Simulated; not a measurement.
Reaction (formal exchange of groups at the Si–C bond): `OC([SiH3])[TeH]` + `C=C([SiH3])S` → `C=C(S)[SiH2][SiH3]` + `OC[TeH]`

Program: an electronic-structure code. Geometries: PBE0-D4/def2-TZVP. ΔE: electronic, gas phase. CCSD(T)/CBS adds triple-zeta CCSD(T) − MP2 to the extrapolated MP2 energy (def2 sets, frozen cores). Functionals use def2-TZVPP. B3LYP here is the variant with VWN-RPA as its local correlation; programs differ in this. def2 core potentials past Kr. For Te outer-core shells are correlated without core-valence functions, which leaves a few kJ/mol of doubt a bond. One conformer a species, not always the lowest.

`OC([SiH3])[TeH]`:

Cartesian coordinates in Å:
```
O -1.571 -0.445 -0.509
C -0.329 -0.344 0.122
Si 0.920 0.452 -1.053
Te -0.368 0.878 1.941
H -2.220 -0.784 0.117
H 0.047 -1.307 0.484
H 2.276 0.267 -0.479
H 0.617 1.901 -1.181
H 0.843 -0.188 -2.393
H -0.215 -0.429 2.951
```

`C=C([SiH3])S`:

Z-matrix (Å, degrees):
```
Si
C 1 1.875
H 1 1.486 2 110.3
H 1 1.486 2 110.3 3 -119.6
H 1 1.484 2 107.7 3 120.2
S 2 1.752 1 115.0 3 59.6
C 2 1.334 1 120.2 3 -120.5
H 6 1.346 2 97.9 1 179.9
H 7 1.084 2 120.6 1 0.0
H 7 1.087 2 122.6 1 -180.0
```

`C=C(S)[SiH2][SiH3]`:

```xyz
13

C    -0.439    2.020    0.760
C     0.068    0.789    0.845
S    -0.033   -0.241    2.259
Si    0.921   -0.001   -0.630
Si   -0.248   -1.910   -1.318
H    -0.339    2.596   -0.153
H    -0.965    2.495    1.583
H    -0.733    0.594    3.049
H     0.961    1.018   -1.712
H     2.313   -0.382   -0.266
H    -1.669   -1.566   -1.591
H     0.361   -2.455   -2.562
H    -0.197   -2.958   -0.264
```

`OC[TeH]`:

Z-matrix (Å, degrees):
```
C
Te 1 2.178
O 1 1.388 2 115.2
H 1 1.088 2 105.4 3 -118.4
H 1 1.093 2 105.3 3 126.2
H 2 1.658 1 93.0 3 -98.8
H 3 0.961 1 109.1 2 58.2
```

(1) Is it downhill or uphill in electronic energy at CCSD(T)/CBS, and by how much? (Best estimate.)

(2) What do these levels give: PBE-D4, r2SCAN-D4, B3LYP, HF/def2-QZVPP, MP2/def2-QZVPP, CCSD/CBS(def2)? (An estimate is asked.)

Largest T1 diagnostic among the species: 0.013.

Results:

(1) Computed: Downhill: ΔE = -3.0 kcal/mol.

(2) The calculation gave: PBE-D4 -6.3, r2SCAN-D4 -4.9, B3LYP -4.4, HF/def2-QZVPP -2.9, MP2/def2-QZVPP -1.5, CCSD/CBS(def2) -3.0 kcal/mol.

Wall-clock times of runs on species here (7 to 13 atoms): PBE-D4/def2-TZVPP single point (4 runs), 2.2 to 3.7 s each on 2 to 4 threads; PBE0-D4/def2-TZVPP single point (4 runs), 2.3 to 5.5 s each on 2 to 4 threads; r2SCAN-D4/def2-TZVPP single point (4 runs), 4.4 to 7.5 s each on 2 to 4 threads; PBE0-D4/def2-TZVP relaxation (4 runs), 19 to 50 s each on 2 to 4 threads; PBE0-D4/def2-TZVP vibrational analysis (2 runs), 73 s to 2.9 min each on 2 threads; CCSD(T)/def2-TZVPP single point (4 runs), 60 s to 4.7 min each on 2 to 4 threads. They ran on Arm Neoverse V1 or Arm Neoverse V2. The hosts were shared, so the times are rough. The program was a development build.
